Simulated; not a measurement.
System: CH3S, charge 0, doublet.
wB97X-D3(BJ)/def2-SVP geometry:
```
C
H 1 1.0947
H 1 1.0947 2 119.83
S 1 1.7772 2 119.69 3 -169.85
H 4 1.4465 1 53.43 2 -95.07
```
Charge 0, spin multiplicity 2.

Hartree-Fock and CCSD correlation energies in hartree. UHF or UKS for unpaired electrons; spin-orbit terms are left out. Correlated methods leave the cores frozen. No relativity. The UHF reference of CH3S (saddle point or complex, doublet) is spin-contaminated (<S^2> up to 0.06 over the pure value in the sets run).

```json
[
 {"basis": "cc-pV(T+d)Z", "X": "3", "E(HF)": "-437.07104", "E(corr, CCSD)": "-0.37376"},
 {"basis": "cc-pV(Q+d)Z", "X": "4", "E(HF)": "-437.07743", "E(corr, CCSD)": "-0.39493"},
 {"basis": "cc-pV(5+d)Z", "X": "5", "E(HF)": "-437.07880", "E(corr, CCSD)": "withheld"}
]
```

**Question.** Fit E(corr) = E∞ + A/X³ to X = 3 and 4, predict X = 5, and compare with the run.

**Answer.** A = (-0.37376 - (-0.39493))/(1/27 - 1/64) = 0.9887; E∞ = -0.39493 - A/64 = -0.41038; at X = 5, E∞ + A/125 = -0.40247. The run gave -0.40187, 0.60 mEh above the prediction. The same form on X = 4 and 5 gives E∞ = -0.40915, 1.23 mEh above the first estimate.
